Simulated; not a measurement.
Isolated molecules relaxed with PBE0-D4/def2-TZVP; ΔE leaves out vibrations. CCSD(T)/CBS adds triple-zeta CCSD(T) − MP2 to the extrapolated MP2 energy (def2 sets, frozen cores). This one scheme is used for every species. DFT in def2-TZVPP. Each species was taken in one conformer, which may not be the lowest.

Consider the ligand exchange at the Si–C bond: `BC[SiH](C)F` + CH₃NH₂ → `CN[SiH](C)F` + `BC`.

Problem. Is it downhill or uphill in electronic energy at CCSD(T)/CBS, and by how much? (Estimate.)

Solution. The calculation gave: Downhill: ΔE = -0.53 eV.

Problem. What do these levels give: PBE0-D4, ωB97X-V, SCS-MP2/def2-TZVPP, CCSD(T)/def2-TZVPP, HF/def2-QZVPP, SCS-MP2/def2-QZVPP? (Estimate.)

Solution. The calculation gave: PBE0-D4 -0.49, ωB97X-V -0.54, SCS-MP2/def2-TZVPP -0.56, CCSD(T)/def2-TZVPP -0.53, HF/def2-QZVPP -0.64, SCS-MP2/def2-QZVPP -0.56 eV.

Largest T1 diagnostic among the species: 0.011.

In def2-TZVPP, CCSD(T) changes the Hartree–Fock value by +0.11 eV (the triples alone add +0.02 eV) and MP2 changes it by +0.10 eV.

Wall-clock times of runs on species here (7 to 13 atoms): PBE0-D4/def2-TZVPP single point (4 runs), 1.1 to 4.2 s each; CCSD(T)/def2-TZVPP single point (4 runs), 7 s to 5.2 min each. They ran on 2 to 4 threads of Arm Neoverse V1 (where recorded). Some hosts were shared, and the program was a development build.
